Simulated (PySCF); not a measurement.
CuCl, SMILES [Cl][Cu], multiplicity 1. Heavy atoms are numbered as in [Cu:1][Cl:2].

Geometry: PBE0-D3(BJ)/def2-TZVPD. The multiplicity is an assumed one; other spin states were not compared.

The numbers are results of B3LYP/def2-TZVPD in PySCF, not measurements.

ESP charges are fitted to the potential on shells at 1.4 to 2.0 van der Waals radii. Atomic charges (e), one atom of each kind:

```tsv
atom	IAO	ESP fit	meta-Löwdin
Cu1	0.61	0.53	0.60
Cl2	-0.61	-0.53	-0.60
```
